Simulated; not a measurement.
The numbers below are computed, except where a source is named.
Mn V, 21 electrons, occupied as [Ne] 3s1 3p6 3d3 4d1 (not the ground configuration). Code: a radial shooting solver on a logarithmic mesh with Libxc functionals. Model: scalar-relativistic Kohn-Sham, LDA (Slater exchange, Perdew-Wang correlation), spin-polarised, spherical densities, finite nucleus; open shells are filled with parallel spins first; Fermi nuclear charge, rms radius 3.7057 fm.

Normalised radial functions P(r) = r R(r), r in bohr:

r,3d up,3d down,4d up
0.002624,0.0000,0.0000,0.0000
0.003444,0.0000,0.0000,0.0000
0.004485,0.0000,0.0000,0.0000
0.005839,0.0000,0.0000,0.0000
0.007604,0.0001,0.0001,0.0000
0.009981,0.0002,0.0001,0.0001
0.013,0.0003,0.0003,0.0001
0.01692,0.0007,0.0007,0.0003
0.02204,0.0014,0.0014,0.0006
0.02892,0.0031,0.0030,0.0013
0.03766,0.0063,0.0062,0.0027
0.04904,0.0127,0.0125,0.0055
0.06437,0.0255,0.0252,0.0110
0.08382,0.0488,0.0482,0.0210
0.1091,0.0900,0.0888,0.0387
0.1421,0.1588,0.1567,0.0681
0.1865,0.2697,0.2661,0.1151
0.2429,0.4229,0.4170,0.1790
0.3163,0.6154,0.6059,0.2561
0.4118,0.8199,0.8056,0.3302
0.5406,0.9885,0.9698,0.3707
0.7039,1.0470,1.0299,0.3342
0.9166,0.9624,0.9559,0.1916
1.193,0.7507,0.7597,-0.0558
1.567,0.4719,0.4918,-0.3645
2.04,0.2337,0.2525,-0.6079
2.656,0.0843,0.0953,-0.6770
3.486,0.0189,0.0228,-0.5202
4.54,0.0025,0.0033,-0.2645
5.911,0.0002,0.0002,-0.0809
7.697,0.0000,0.0000,-0.0132

3d up: eigenvalue -74.811 eV, 0 radial nodes, <r> = 0.906 bohr, 90 % of the charge inside 1.47 bohr. 3d down (empty): eigenvalue -69.240 eV, 0 radial nodes, <r> = 0.926 bohr, 90 % of the charge inside 1.51 bohr. 4d up: eigenvalue -27.953 eV, 1 radial node at r = 1.13 bohr, <r> = 2.73 bohr, 90 % of the charge inside 3.99 bohr.

The run behind this took 0.13 s (wall time) on one thread (processor not recorded).
